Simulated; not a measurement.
# Nudged elastic band run: Sn₅S₈

input.yaml

```yaml
crystal:
  lattice:
    - [7.4, 0.0, 0.0]
    - [-3.7, 6.408588, 0.0]
    - [0.0, 0.0, 15.9]
  atoms:
    - { symbol: Sn, position: [-0.00209107, -0.00269796, 0.15083405] }
    - { symbol: S, position: [0.32878939, 0.17121061, 0.24983779] }
    - { symbol: S, position: [0.16629793, 0.33370207, 0.06080424] }
    - { symbol: Sn, position: [-0.0014428, 0.5014428, 0.15091294] }
    - { symbol: S, position: [0.33212087, 0.65970594, 0.25099248] }
    - { symbol: S, position: [0.16681273, 0.83510618, 0.05864051] }
    - { symbol: Sn, position: [0.49920434, 0.00079567, 0.14334935] }
    - { symbol: S, position: [0.84029406, 0.16787913, 0.25099248] }
    - { symbol: S, position: [0.66489382, 0.33318727, 0.05864051] }
    - { symbol: Sn, position: [0.50269796, 0.50209107, 0.15083405] }
    - { symbol: S, position: [0.83340815, 0.66659185, 0.24567463] }
    - { symbol: S, position: [0.66614728, 0.83385272, 0.05887408] }
    - { symbol: Sn, position: [0.16638061, 0.33361939, 0.34822937] }
basis:
  ecutwfc: 420.0
kpoints:
  mp_grid: { grid: [2, 2, 1] }
hamiltonian:
  xc: pbesol
scf:
  occupations: { method: gaussian, width: 0.02 }
  lower_state_search: "off"
neb:
  images: 7
  f_tol: 0.05
  initial_path: linear
  max_iterations: 41
  optimiser: fire
  final_atoms:
    - { symbol: Sn, position: [-0.00079566, 0.00079567, 0.14334935] }
    - { symbol: S, position: [0.34029406, 0.16787913, 0.25099248] }
    - { symbol: S, position: [0.16489382, 0.33318727, 0.05864051] }
    - { symbol: Sn, position: [0.00269796, 0.50209107, 0.15083405] }
    - { symbol: S, position: [0.33340815, 0.66659185, 0.24567463] }
    - { symbol: S, position: [0.16614728, 0.83385272, 0.05887408] }
    - { symbol: Sn, position: [0.49790893, -0.00269796, 0.15083405] }
    - { symbol: S, position: [0.82878939, 0.17121061, 0.24983779] }
    - { symbol: S, position: [0.66629793, 0.33370207, 0.06080424] }
    - { symbol: Sn, position: [0.4985572, 0.5014428, 0.15091294] }
    - { symbol: S, position: [0.83212087, 0.65970594, 0.25099248] }
    - { symbol: S, position: [0.66681273, 0.83510618, 0.05864051] }
    - { symbol: Sn, position: [0.66638061, 0.33361939, 0.34822937] }
  order_check: true
```

Launched with:

```bash
$ dft run input.yaml --threads 2 --pin off --max-ram 5120MiB --backend cpu --events-out ev --progress --plain --runs-dir out
```

Output, in part (warnings, iteration lines):

```
NEB end point (image 0): max|allowed force component| = 1.291e-2 eV/Å (the criterion of neb.relax_end_points is 1.000e-2)
NEB end point (image 8): max|allowed force component| = 1.291e-2 eV/Å (the criterion of neb.relax_end_points is 1.000e-2)
NEB iter   1: max|band force component| = 1.474e1 eV/Å  barrier→ = 4.3367 eV  barrier← = 4.3367 eV  Δτ_max = 0.2000 Å  (160 SCF iters)
NEB iter   2: max|band force component| = 2.436e0 eV/Å  barrier→ = 1.2054 eV  barrier← = 1.2054 eV  Δτ_max = 0.0478 Å  (87 SCF iters)
NEB iter   3: max|band force component| = 1.453e0 eV/Å  barrier→ = 1.0538 eV  barrier← = 1.0538 eV  Δτ_max = 0.0720 Å  (76 SCF iters)
NEB iter   4: max|band force component| = 8.923e-1 eV/Å  barrier→ = 0.9167 eV  barrier← = 0.9167 eV  Δτ_max = 0.0747 Å  (80 SCF iters)
NEB iter   5: max|band force component| = 9.237e-1 eV/Å  barrier→ = 0.8462 eV  barrier← = 0.8462 eV  Δτ_max = 0.0045 Å  (78 SCF iters)
NEB iter   6: max|band force component| = 8.791e-1 eV/Å  barrier→ = 0.8359 eV  barrier← = 0.8359 eV  Δτ_max = 0.0087 Å  (52 SCF iters)
NEB iter   7: max|band force component| = 7.907e-1 eV/Å  barrier→ = 0.8166 eV  barrier← = 0.8166 eV  Δτ_max = 0.0125 Å  (55 SCF iters)
NEB iter   8: max|band force component| = 6.984e-1 eV/Å  barrier→ = 0.7907 eV  barrier← = 0.7907 eV  Δτ_max = 0.0156 Å  (58 SCF iters)
[... lines left out ...]
```

The forces met the threshold. The profile has 2 maxima (images 2, 6) with wells between them (image 4): this band takes more than one step, which may be the mechanism or a detour left from its start path. By the program's own check the climbing image is a first-order saddle point (lowest curvatures found: -1.11 and 1.57 eV/Å²). Limits of this set-up: coarse k mesh, slab without dipole correction.

Final band (atoms are numbered from 1 in the order of the input):

```json
{"image": "0", "path coordinate (Å)": "0.00", "energy (eV)": "0.00", "S5–Sn13 (Å)": "2.60", "S11–Sn13 (Å)": "4.57"}
{"image": "1", "path coordinate (Å)": "0.55", "energy (eV)": "0.18", "S5–Sn13 (Å)": "2.54", "S11–Sn13 (Å)": "4.04"}
{"image": "2", "path coordinate (Å)": "1.10", "energy (eV)": "0.40", "S5–Sn13 (Å)": "2.52", "S11–Sn13 (Å)": "3.52"}
{"image": "3", "path coordinate (Å)": "1.65", "energy (eV)": "0.30", "S5–Sn13 (Å)": "2.54", "S11–Sn13 (Å)": "2.96"}
{"image": "4", "path coordinate (Å)": "2.20", "energy (eV)": "0.16", "S5–Sn13 (Å)": "2.59", "S11–Sn13 (Å)": "2.62"}
{"image": "5", "path coordinate (Å)": "2.74", "energy (eV)": "0.27", "S5–Sn13 (Å)": "2.89", "S11–Sn13 (Å)": "2.54"}
{"image": "6", "path coordinate (Å)": "3.28", "energy (eV)": "0.40", "S5–Sn13 (Å)": "3.43", "S11–Sn13 (Å)": "2.52"}
{"image": "7", "path coordinate (Å)": "3.88", "energy (eV)": "0.20", "S5–Sn13 (Å)": "3.99", "S11–Sn13 (Å)": "2.53"}
{"image": "8", "path coordinate (Å)": "4.47", "energy (eV)": "0.00", "S5–Sn13 (Å)": "4.57", "S11–Sn13 (Å)": "2.60"}
```

Time of the run: 26 min on 2 threads of AMD EPYC 7B13 (Zen 3), on a shared host, peak memory 2 GiB.
